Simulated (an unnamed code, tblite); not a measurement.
Cost and result up the ladder for Pt(nbd)Cl2 (C7H8Cl2Pt) (18 atoms). The state is a singlet with charge 0. Geometry: PBE-D4/def2-SVP.

Cartesian coordinates in Å:
```
Pt -1.4397 -0.4264 -0.9335
C 0.1826 -1.3669 0.1381
C 0.7052 -0.6749 -0.9838
C 1.0636 0.7454 -0.4809
C 1.5030 0.4452 0.9746
C 0.2262 -0.3635 1.3171
C -0.8811 0.6227 0.8698
C -0.3585 1.3147 -0.2522
H 0.0435 -2.4530 0.2335
H 1.0502 -1.1201 -1.9278
H 1.7314 1.3400 -1.1268
H 2.4294 -0.1635 1.0306
H 1.6142 1.3612 1.5913
H 0.1221 -0.7911 2.3286
H -1.7550 0.9112 1.4708
H -0.7484 2.2442 -0.6905
Cl -3.4960 0.5935 -1.2624
Cl -1.9927 -2.2189 -2.2966
```

The unnamed code on 4 threads of Intel Xeon 6975P-C on a shared host; xTB runs through tblite. Times are rough, summed over both states, and most runs start from the orbitals of an earlier one. B2PLYP/def2-TZVP serves as the yardstick here, not as an exact answer. Differences are given only for rows in sets of like size (and for xTB, whose basis is part of the method), since another set adds its own error. The other state is a triplet at its own geometry, which has other bonds, so the gap mixes isomer and spin.

In the def2 sets Pt takes a core potential; there is no spin–orbit coupling. The xTB rows come from tblite. Correlated methods freeze 17 core orbitals; core or outer-core shells of Pt are correlated, in sets that lack core-valence functions. The rows differ in basis, and correlated rows in double-zeta sets carry the largest basis error.

Second-order perturbation terms are unreliable where d shells bring near-degenerate states, and here MP2/def2-SVP lies more than 0.4 eV from the median of the functionals without such a term.

Correlated methods converge slowly with the basis, most of all in double-zeta sets.

xTB has no spin-polarisation term.

```
                          level  functions  wall time
                       GFN2-xTB         63          –
                       GFN1-xTB         71          –
 PBE-D4/def2-TZVP (with forces)        379       18 s
                   MP2/def2-SVP        206       18 s
            r2SCAN-D4/def2-TZVP        379       33 s
PBE0-D4/def2-TZVP (with forces)        379       63 s
               B2PLYP/def2-TZVP        379       65 s
```

Task: Estimate what each level gives for the triplet − singlet (eV).

Result: 
```
                          level  triplet − singlet (eV)  difference from B2PLYP/def2-TZVP (eV)                                   remarks
                       GFN2-xTB                    1.58                                  -0.87                                         –
                       GFN1-xTB                    2.11                                  -0.34                                         –
 PBE-D4/def2-TZVP (with forces)                    2.20                                  -0.24                                         –
                   MP2/def2-SVP                    3.37                                      –  test for broken spin undecided (singlet)
            r2SCAN-D4/def2-TZVP                    2.26                                  -0.19                                         –
PBE0-D4/def2-TZVP (with forces)                    2.36                                  -0.09                                         –
               B2PLYP/def2-TZVP                    2.45                                   0.00  test for broken spin undecided (singlet)
```
